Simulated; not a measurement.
The numbers below are computed, except where a source is named.
Dispersion coefficients C6 (hartree bohr^6) between ground-configuration atoms and ions, from the Casimir-Polder integral (3/pi) of alpha_A(iw) alpha_B(iw). Code: a radial shooting solver on a logarithmic mesh with Libxc functionals. Model: scalar-relativistic Kohn-Sham, PBE, spin-polarised, spherical densities, finite nucleus; open shells are filled with parallel spins first; Fermi nuclear charge, rms radius of each element as measured or else 0.836 A^(1/3) + 0.57 fm. Response by self-consistent Sternheimer equations with the Hartree and adiabatic LDA kernel, the relativistic mass of each level held fixed and spin-orbit coupling left out. For heavy and open-shell atoms this level of theory can miss by tens of per cent.

\begin{tabular}{lrrrrrrrrr}
C6 & K & Ca+ & Sc2+ & Ti3+ & V4+ & Cr5+ & Mn6+ & Fe7+ & Co8+ \\ \hline
K & 3719 &  &  &  &  &  &  &  &  \\
Ca+ & 1279 & 497.6 &  &  &  &  &  &  &  \\
Sc2+ & 136.6 & 65.42 & 15.26 &  &  &  &  &  &  \\
Ti3+ & 67.57 & 34.26 & 9.405 & 6.050 &  &  &  &  &  \\
V4+ & 43.19 & 22.34 & 6.580 & 4.327 & 3.136 &  &  &  &  \\
Cr5+ & 30.45 & 15.92 & 4.885 & 3.259 & 2.385 & 1.826 &  &  &  \\
Mn6+ & 22.63 & 11.92 & 3.762 & 2.536 & 1.870 & 1.440 & 1.141 &  &  \\
Fe7+ & 17.41 & 9.223 & 2.974 & 2.021 & 1.499 & 1.160 & 0.9224 & 0.7484 &  \\
Co8+ & 13.74 & 7.311 & 2.398 & 1.641 & 1.223 & 0.9500 & 0.7581 & 0.6169 & 0.5098 \\
\end{tabular}

Static polarisabilities (bohr^3): K ([Ar] 4s1) 281.9, Ca+ ([Ar] 4s1) 71.27, Sc2+ ([Ar] 3d1) 5.265, Ti3+ ([Ar] 3d1) 2.343, V4+ ([Ar] 3d1) 1.447, Cr5+ ([Ar] 3d1) 1.002, Mn6+ ([Ar] 3d1) 0.7363, Fe7+ ([Ar] 3d1) 0.5616, Co8+ ([Ar] 3d1) 0.4402. The combination rule 2 Ca Cb / ((alpha_b/alpha_a) Ca + (alpha_a/alpha_b) Cb) gives 59.30 for Ti3+-K, against 67.57 from the integral.

Run times: 9 timed runs behind this took 0.51 to 0.55 s of wall time each (median 0.51 s), on one thread (processor not recorded).
